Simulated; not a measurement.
Species: Lv. Configuration: [Rn] 5f14 6d10 7s2 7p2 6f2 (a chosen configuration; the ground configuration is not known). Method: Dirac Kohn-Sham, LDA (Slater exchange, Perdew-Wang correlation), spin-unpolarised, spherical densities, point nucleus; open shells fill j = l - 1/2 first; computed with a radial shooting solver on a logarithmic mesh with Libxc functionals.

X-ray form factor f0, the Fourier transform of the density (f0(0) = 116):

sin(theta)/lambda (1/angstrom)  f0 (electrons)
0.05                                   113.014
0.1                                    109.518
0.15                                   104.821
0.2                                     99.432
0.25                                    93.951
0.3                                     88.718
0.4                                     79.451
0.5                                     71.707
0.6                                     65.144
0.8                                     54.608
1                                       46.708
1.25                                    39.530
1.5                                     34.288
2                                       26.507

Cost: the run behind this took 0.33 s on one thread (processor not recorded).
